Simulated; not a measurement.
Correlation energies of CH$_{6}$NPSi, SMILES `PN1C[SiH2]1` by basis set

Cartesian coordinates in Å:
```
P -0.1547 0.6021 -1.8882
N -0.3699 -0.1381 -0.3871
C -0.1318 0.3765 0.9826
Si 0.1890 -1.3956 0.6167
H 0.9852 1.4298 -1.6275
H -1.0497 1.7014 -1.7381
H -1.0230 0.7189 1.5061
H 0.7177 1.0539 1.0895
H -0.7516 -2.4860 0.9549
H 1.5887 -1.8629 0.4911
```

The species carries charge 0 and has multiplicity 1. The geometry is a stationary point of PBE0-D4/def2-TZVP. It is one conformer, not always the lowest. Frozen core, restricted reference. CBS rows extrapolate triple and quadruple zeta; past MP2 they add the triple-zeta difference.

```
     basis     HF (Eh)  MP2 corr.  CCSD corr.       (T)  CCSD(T) total
  def2-SVP           ?          ?    -0.57251  -0.01846              ?
def2-TZVPP           ?   -0.65051    -0.69645  -0.03028              ?
def2-QZVPP  -725.52371   -0.69664           –         –              –
 CBS(def2)  -725.52703          ?    -0.77675     as TZ              ?
```

Task: Fill in the withheld values. (Best estimate.)

Result: the program gave: def2-SVP HF (Eh): -725.16149; def2-SVP MP2 corr.: -0.51998; def2-SVP CCSD(T) total: -725.75246; def2-TZVPP HF (Eh): -725.49957; def2-TZVPP CCSD(T) total: -726.22630; CBS(def2) MP2 corr.: -0.73082; CBS(def2) CCSD(T) total: -726.33406.

Wall times of runs on this molecule (10 atoms): PBE0-D4/def2-SVP single point, 1.4 s; CCSD(T)/def2-SVP single point, 4 s; PBE0-D4/def2-QZVPP single point, 14 s; MP2/def2-QZVPP single point, 27 s; CCSD(T)/def2-TZVPP single point, 1.9 min; PBE0-D4/def2-TZVP vibrational analysis, 3.1 min. They ran on 2 threads of Arm Neoverse V1. The hosts were shared, and the program was a development build.
